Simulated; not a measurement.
CAlClN, SMILES `[C-]#[N+][Al-][Cl]` (charge -1, multiplicity 1).

Z-matrix (Å, degrees):
```
N
C 1 1.1695
Al 1 1.9465 2 166.67
Cl 3 2.2658 1 95.59 2 -180.00
```
Charge -1, spin multiplicity 1.

Task: Give the natural occupations of the active orbitals, the CASSCF energy and the corrected energy for frozen-core fic-MRCISD+Q@CASSCF(6e,6o)/aug-cc-pVTZ // PBE0-D3(BJ)/def2-TZVPD.

Result: 
```yaml
natural_occupations: 1.98, 1.95, 1.95, 0.05, 0.05, 0.02
CASSCF energy: -794.0237 Ha
corrected_energy: -794.5528 Ha
weight_of_the_reference: 0.865
```
